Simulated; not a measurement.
The astatine ion At21+, configuration [Kr] 4d10 4f14 5s2 5p2 (the NIST ground configuration).

Method: Dirac Kohn-Sham, PBE, spin-unpolarised, spherical densities, finite nucleus; open shells fill j = l - 1/2 first; Fermi nuclear charge, rms radius 5.5391 fm; computed with a radial shooting solver on a logarithmic mesh with Libxc functionals.

Energy parts (eV):
| part | energy |
|---|---|
| total | -619150.35 |
| kinetic | 730746.42 |
| electron-nucleus | -1542615.04 |
| Hartree | 203518.49 |
| exchange-correlation | -10800.23 |

Orbitals (lengths in bohr, moments of r in powers of bohr; <r^-3> diverges for s and p1/2; r(max) is where P^2 peaks):
orbital  occ.  eigenvalue (eV)    r(max)  <1/r>      <r>  <r^-3>
1s1/2       2        -96181.67  0.009301  107.1  0.01529       -
2s1/2       2        -17834.04   0.05456  26.68  0.06358       -
2p1/2       2        -17180.35   0.03964  26.64  0.05195       -
2p3/2       4        -14579.42   0.04770  20.81  0.06124   26590
3s1/2       2        -4720.562    0.1535  9.776   0.1652       -
3p1/2       2        -4422.522    0.1427  9.691   0.1558       -
3p3/2       4        -3835.145    0.1588  8.159   0.1726    6385
3d3/2       4        -3347.262    0.1229  8.061   0.1495    1127
3d5/2       6        -3223.523    0.1273  7.729   0.1546   904.6
4s1/2       2        -1477.038    0.3432  4.184   0.3616       -
4p1/2       2        -1345.504    0.3400  4.078   0.3613       -
4p3/2       4        -1197.142    0.3720  3.553   0.3953    1627
4d3/2       4        -982.9031    0.3613  3.371   0.3952   265.1
4d5/2       6        -954.9079    0.3708  3.257   0.4056   208.0
4f5/2       6        -674.9875    0.3215  2.975   0.4012   48.95
4f7/2       8        -668.1069    0.3257  2.933   0.4062   46.32
5s1/2       2        -627.4949    0.7084  1.944   0.7302       -
5p1/2       2        -575.5140    0.7283  1.861   0.7538       -
5p3/2       0        -535.3578    0.7857  1.692   0.8082   452.3

The highest occupied level is 5p1/2 at -575.51 eV. The electron density at the nucleus is 3.505e+06 e/bohr^3. The density falls to 0.001 e/bohr^3 at r = 1.63 bohr.

Time and hardware: the run behind this took 0.12 s (wall time) on one thread (processor not recorded).
